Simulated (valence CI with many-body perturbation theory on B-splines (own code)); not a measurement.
## Og⁴⁷⁺: magnetic and hyperfine properties of the levels

Calculated by configuration interaction combined with many-body perturbation theory (CI+MBPT): three valence electrons over a frozen Dirac-Fock core [Xe] 4f14, a basis of 9 s, 9 p, 10 d, 8 f, 5 g, 3 h, 1 i functions for each j, with the one-electron correlation potential Σ1, the two-electron term Σ2, the three-electron term Σ3, Breit, model QED; selected CI, second order for the rest (own B-spline code, finite nucleus).

No measured spectrum was set against this ion. As an estimate, large intervals hold to a few tenths of a per cent, small ones and those within an open d or f shell to about a per cent. The list stops below the first excitations out of the core. Only levels of the ground parity were solved; by the run's estimate the other parity begins above the list, which can be wrong where configurations are misplaced. The start configuration was taken from a lighter ion of the sequence.

A/g_I is the dipole constant over the nuclear g factor μ/I (μ in nuclear magnetons, uniformly magnetised nucleus), B/Q the quadrupole constant per barn. Both hold the static response of the core; the bare values leave it out. Large factors of s and p1/2 electrons are usually good to 5 to 10 %; those of open d and f shells near neutrality can be off by tens of per cent, and small factors of p3/2, d and f electrons come from cancelling terms and can be off by a factor of two or in sign, in half-filled shells by more. B is blank for J = 1/2, where it vanishes, and for nearly pure S terms. Energies count from the lowest level.

Levels are named by their leading jj configuration (3d3/2^4 stands for four electrons in 3d with j = 3/2), which in mixed levels can hold well under half, so a name can repeat and another be missing. Letters in brackets count levels of one name in rising energy.

```tsv
Level	E (cm⁻¹)	g	A/g_I (MHz)	A/g_I bare	B/Q (MHz/b)	B/Q bare
(5d3/2^3) J=3/2	0	0.764	51000	52700	-47200	-44200
(5d3/2^2 5d5/2) J=5/2 [a]	427400	1.065	24900	28800	-26700	-25400
(5d3/2^2 5d5/2) J=3/2	441880	1.154	17600	22600	-4500	-4050
(5d3/2^2 5d5/2) J=9/2	458080	1.025	29200	33300	43100	38100
(5d3/2^2 5d5/2) J=1/2	458200	1.772	-36800	-27900		
(5d3/2^2 5d5/2) J=7/2	459310	1.033	28300	32200	18300	16000
(5d3/2^2 5d5/2) J=5/2 [b]	527330	1.201	13700	19100	73700	66900
(5d3/2 5d5/2^2) J=7/2 [a]	879900	1.146	17300	21600	-11900	-11400
(5d3/2 5d5/2^2) J=9/2	896380	1.132	19400	24000	6250	4430
(5d3/2 5d5/2^2) J=3/2 [a]	906780	1.096	23100	27800	-39500	-36000
(5d3/2 5d5/2^2) J=1/2	915470	1.555	-21400	-15600		
(5d3/2 5d5/2^2) J=5/2 [a]	915770	1.344	-1100	4040	42800	39000
(5d3/2 5d5/2^2) J=11/2	923430	1.086	23300	27600	84800	77700
(5d3/2 5d5/2^2) J=7/2 [b]	945540	1.076	24600	29000	19500	18700
(5d3/2 5d5/2^2) J=5/2 [b]	946810	1.070	25700	30400	-15300	-14000
(5d3/2 5d5/2^2) J=3/2 [b]	1004000	0.848	45800	49100	58400	53700
```

Run time: the calculation behind this took 74 s of wall time on one thread of AMD EPYC 7R43 (Zen 3). The host was shared with other jobs.
